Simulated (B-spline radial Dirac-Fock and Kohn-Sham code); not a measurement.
Core and valence levels of Pu²¹⁺

System: the Pu²¹⁺ ion, configuration [Xe] 4f14 5d5; nuclear rms radius 5.8948 fm (A = 244).

Input file task.json (cfg lists n, l and occupation; rrms is the nuclear radius in fm):

```json
{"items": [{
  "Z": 94,
  "q": 21,
  "cfg": [[1, 0, 2], [2, 0, 2], [2, 1, 6], [3, 0, 2], [3, 1, 6], [3, 2, 10], [4, 0, 2], [4, 1, 6], [4, 2, 10], [4, 3, 14], [5, 0, 2], [5, 1, 6], [5, 2, 5]],
  "A": 244,
  "rrms": 5.8948,
  "do": ["binding"]
}]}
```

Run with: `python xray_run.py task.json out`

These are calculated numbers from a B-spline atomic structure program; the model is multi-electron Dirac-Fock with separately optimised hole states, Breit and Lamb-shift corrections added in first order. The model has no electron correlation. Energies are counted from the vacuum level.

All terms are in eV, carry their sign (relaxation lowers the binding energy) and add up to the binding energy; ⟨r⟩ is the mean radius of the orbital in the initial state.

```csv
subshell,−ε (Koopmans),relaxation,Gaunt,retardation,QED,binding energy,⟨r⟩ (bohr)
K (1s),123167.1,-95.71,-573.22,55.62,-276.69,122277.1,0.013
L1 (2s),23772.3,-53.20,-70.59,5.54,-46.42,23607.6,0.055
L2 (2p1/2),22932.1,-59.13,-118.70,11.15,-4.11,22761.3,0.044
L3 (2p3/2),18665.9,-52.68,-74.45,17.92,-6.17,18550.5,0.055
M1 (3s),6479.5,-26.22,-14.25,1.14,-10.93,6429.2,0.142
M2 (3p1/2),6097.7,-27.83,-23.84,1.84,-1.30,6046.6,0.134
M3 (3p3/2),5098.4,-24.39,-14.51,3.68,-1.67,5061.5,0.152
M4 (3d3/2),4499.9,-28.07,-10.74,1.07,0.74,4462.9,0.131
M5 (3d5/2),4301.0,-26.93,-7.60,1.17,0.25,4267.9,0.137
N1 (4s),2057.7,-8.29,-3.48,0.29,-2.94,2043.3,0.308
N2 (4p1/2),1883.1,-8.47,-5.81,0.44,-0.29,1868.9,0.306
N3 (4p3/2),1614.8,-6.88,-3.26,0.92,-0.40,1605.2,0.341
N4 (4d3/2),1336.2,-7.27,-1.97,0.18,0.22,1327.4,0.337
N5 (4d5/2),1286.7,-6.80,-1.21,0.21,0.10,1279.0,0.348
N6 (4f5/2),920.8,-7.63,-0.15,-0.06,0.20,913.1,0.333
N7 (4f7/2),907.7,-7.38,0.20,-0.06,0.15,900.6,0.338
O1 (5s),804.7,-1.27,-0.96,0.08,-0.81,801.7,0.623
O2 (5p1/2),729.0,-1.24,-1.50,0.11,-0.07,726.3,0.640
O3 (5p3/2),656.7,-0.94,-0.84,0.25,-0.10,655.0,0.701
"O4,5 (5d)",538.4,-0.77,-0.32,0.05,0.04,537.4,0.764
```

For the deepest level, K (1s), the Breit terms make up -0.423 % of the binding energy, QED -0.226 % and orbital relaxation -0.078 %.

Spin-orbit splittings: 2p 4210.8 eV, 3p 985.1 eV, 3d 195.0 eV, 4p 263.7 eV, 4d 48.38 eV, 4f 12.50 eV, 5p 71.29 eV.

Going to the tabulated ground configuration of the next ion removes an electron from O4,5 (5d), computed at 537.4 eV. NIST lists 532 ± 4 eV as the ionisation energy of this species (theoretical), -5.43 eV from the computed value. Where a p, d or f shell is open in either ion the computed value averages over both j values and all terms, while the table refers to the lowest levels; that difference holds spin-orbit splitting (largest in heavy or highly charged ions), term energies where several electrons share open shells, and correlation, and it can reach 10 % or more.
